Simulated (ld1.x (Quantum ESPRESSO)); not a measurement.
Pseudopotential generation for tantalum (Ta): ultrasoft, LDA (PZ), scalar-relativistic.

The input file (ld1.x (Quantum ESPRESSO) 7.5):

```
&input
   title='Ta', zed=73., rel=1, dft='PZ', iswitch=3,
   config='[Xe] 4f14 5d3 6s0 6p0',
   nld=3, rlderiv=3.75, eminld=-3.0, emaxld=5.0, deld=0.02
 /
 &inputp
   pseudotype=3, tm=.true., lloc=-1, rcloc=0.60,
   nlcc=.false.,
   which_augfun='PSQ', rmatch_augfun_nc=.true.,
   file_pseudopw='Ta.UPF', file_wfcaegen='ae.wfc', file_wfcncgen='nc.wfc', file_beta='beta', file_chi='chi', file_wfcusgen='us.wfc'
 /
6
6S  1  0   0.00   0.00  2.15  2.25  0.0
6S  1  0   0.00  -0.80  2.15  2.25  0.0
6P  2  1   0.00   0.00  2.55  3.45  0.0
6P  2  1   0.00  -0.55  2.55  3.45  0.0
5D  3  2   3.00   0.00  0.50  0.55  0.0
5D  3  2   0.00  -0.75  0.50  0.55  0.0
 &test
   configts(1)='5d3 6s0 6p0'
 /
```

Command:

```bash
ld1.x < Ta.in > Ta.out
```

The program printed (shortened: banner, matrices, multipoles, cross overlaps and the repeated all-electron block are left out):

```
[... start of the log left out ...]
     s(2P/2P) =  1.000000  <r> =   0.0706  <r2> =    0.0061  r(max) =   0.0549
     s(3S/3S) =  1.000000  <r> =   0.2050  <r2> =    0.0480  r(max) =   0.1891
     s(3P/3P) =  1.000000  <r> =   0.2050  <r2> =    0.0487  r(max) =   0.1868
     s(4S/4S) =  1.000000  <r> =   0.4590  <r2> =    0.2379  r(max) =   0.4315
     s(4P/4P) =  1.000000  <r> =   0.4880  <r2> =    0.2710  r(max) =   0.4480
     s(3D/3D) =  1.000000  <r> =   0.1857  <r2> =    0.0404  r(max) =   0.1510
     s(5S/5S) =  1.000000  <r> =   1.0993  <r2> =    1.3593  r(max) =   0.9847
     s(5P/5P) =  1.000000  <r> =   1.2911  <r2> =    1.8921  r(max) =   1.1298
     s(4D/4D) =  1.000000  <r> =   0.5233  <r2> =    0.3177  r(max) =   0.4593
     s(4F/4F) =  1.000000  <r> =   0.6390  <r2> =    0.5198  r(max) =   0.4424
     s(5D/5D) =  1.000000  <r> =   1.9845  <r2> =    4.6269  r(max) =   1.5637
     s(6S/6S) =  1.000000  <r> =   2.8620  <r2> =    9.1635  r(max) =   2.5460
     s(6P/6P) =  1.000000  <r> =   3.5632  <r2> =   14.2308  r(max) =   3.1885

     ------------------------ End of All-electron run ------------------------

     --------------------- Generating US pseudopotential ---------------------

      Generating local potential from pseudized AE potential:
      Matching radius rcloc =   0.6000

      Local pseudo, rcloc= 0.597 Estimated cut-off energy=    68.60 Ry
      Wfc-us  6S rcutus= 2.247  Estimated cut-off energy=    23.82 Ry
      Wfc-us  6S rcutus= 2.247  Estimated cut-off energy=     8.82 Ry
      Wfc-us  6P rcutus= 3.437  Estimated cut-off energy=     6.48 Ry
      Wfc-us  6P rcutus= 3.437  Estimated cut-off energy=     7.22 Ry
      Wfc-us  5D rcutus= 0.554  Estimated cut-off energy=   426.79 Ry
      Wfc-us  5D rcutus= 0.554  Estimated cut-off energy=   429.73 Ry
      l=   2 integral=    0.000019296 r(ikk)     0.635743918

 %%%%%%%%%%%%%%%%%%%%%%%%%%%%%%%%%%%%%%%%%%%%%%%%%%%%%%%%%%%%%%%%%%%%%%%%%%%%%%
     Error in routine compute_chi (1):
     chi too large beyond r_c
 %%%%%%%%%%%%%%%%%%%%%%%%%%%%%%%%%%%%%%%%%%%%%%%%%%%%%%%%%%%%%%%%%%%%%%%%%%%%%%

     stopping ...
```

The run stopped because the function χ = (ε − T − V_loc)φ does not vanish beyond the cutoff radius.

The run took about 0.12 s on one core of a shared server CPU.
